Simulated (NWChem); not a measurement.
|  | SMILES | formula | geometry optimised at |
|---|---|---|---|
| A | [Cd]([Br])[NH2] | CdNH2Br | PBE0/def2-SVP |
| B | B | BH3 | PBE0/def2-SVP |
| C | [NH2][Cd][I] | CdNH2I | PBE0/def2-SVP |
| D | [SbH3] | SbH3 | PBE0/def2-SVP |

Rank by vertical ionisation energy (ΔSCF), lowest first, as NWChem gives it at PBE/def2-SVP; def2 core potentials past Kr. Flexible species stand in one conformer each, which need not be the lowest.

C (8.64 eV), A (8.95 eV), D (9.84 eV), B (12.82 eV)
